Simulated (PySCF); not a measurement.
B(Cl)3(OH2) (BCl3H2O), SMILES B(Cl)(Cl)Cl.O (of its parts, which are bonded in the computed structure), neutral, multiplicity 1. Coordinates come from a ωB97X-D3(BJ)/def2-SVP optimisation. The structure was generated by enumeration; whether it is a known compound was not checked.

Level of theory: PySCF with ωB97X-D3(BJ)/def2-SVP.

Harmonic wavenumbers (cm⁻¹): 123, 206, 217, 301, 305, 314, 443, 583, 675, 705, 940, 997, 1587, 3733, 3824. Rotational constants (GHz): 2.155, 2.142, 1.519; symmetry number 1.

Q: Work out the zero-point energy and the ideal-gas rigid-rotor harmonic-oscillator thermochemistry at 298.15 K and 1 atm.

A: ZPE = ½ Σ hcν = ½ × 14953 cm⁻¹ = 21.38 kcal/mol. H − E(el) = 26.11 kcal/mol. Entropy in cal/(mol K): translation 40.62, rotation 28.22, vibration 13.42, total 82.26. G − E(el) = 1.59 kcal/mol. Cp = 23.53 cal/(mol K). Modes under 150 cm⁻¹ make the vibrational entropy uncertain.
